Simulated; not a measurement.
Ligand exchange: C2H2ClF + BH2I → C2H2FI + BH2Cl

Gas-phase species: C2H2ClF (fluorochloroethylene) `C=C(F)Cl`, singlet; BH2I `BI`, singlet; C2H2FI `C=C(F)I`, singlet; BH2Cl `BCl`, singlet. The partners trade Cl for I: C–Cl and B–I bonds give way to C–I and B–Cl.

Shapes, held fixed at every level: PBE0-D4/def2-TZVP. Programs: an electronic-structure code. The zero-point and thermal change to 298 K, harmonic and unscaled (PBE0-D4/def2-TZVP), is +0.3 kJ/mol.

Problem. Estimate ΔH(298 K) of this reaction.

Solution. The highest level, CCSD(T)/def2-TZVPP, gives ΔH(298 K) = -28.5 kJ/mol; the levels span -30.6 to -23.8. The column of differences is taken from that level and isn't an error. No measured value is set beside it here. For atoms past krypton def2 sets carry core potentials with scalar relativity. Outer-core shells of I are correlated, in sets that cover them unevenly.

```
                level                   kind  ΔH(298 K) (kJ/mol)  less CCSD(T)/def2-TZVPP
          HF/def2-SVP           Hartree–Fock               -25.0                     +3.5
  B3LYP-D4/def2-TZVPP          global hybrid               -30.6                     -2.1
r2SCAN0-D4/def2-TZVPP          global hybrid               -23.8                     +4.7
     CCSD(T)/def2-SVP  coupled cluster or CI               -28.1                     +0.4
        CCSD/def2-SVP  coupled cluster or CI               -27.6                     +0.9
      CCSD/def2-TZVPP  coupled cluster or CI               -28.3                     +0.2
   CCSD(T)/def2-TZVPP  coupled cluster or CI               -28.5                      0.0
```

Run times: 16 timed runs behind this (inputs of 4 to 6 atoms) took 0.45 to 73 s of wall time each (median 3.3 s), on 2 to 4 threads of Arm Neoverse V1 (where recorded). For example: B3LYP-D4/def2-TZVPP single point (3 runs), 0.75 to 4.5 s each; PBE0-D4/def2-TZVP vibrational analysis (4 runs), 3.1 to 73 s each. This isn't a like-for-like benchmark. Some hosts were shared, so the times are rough. The program was a development build.
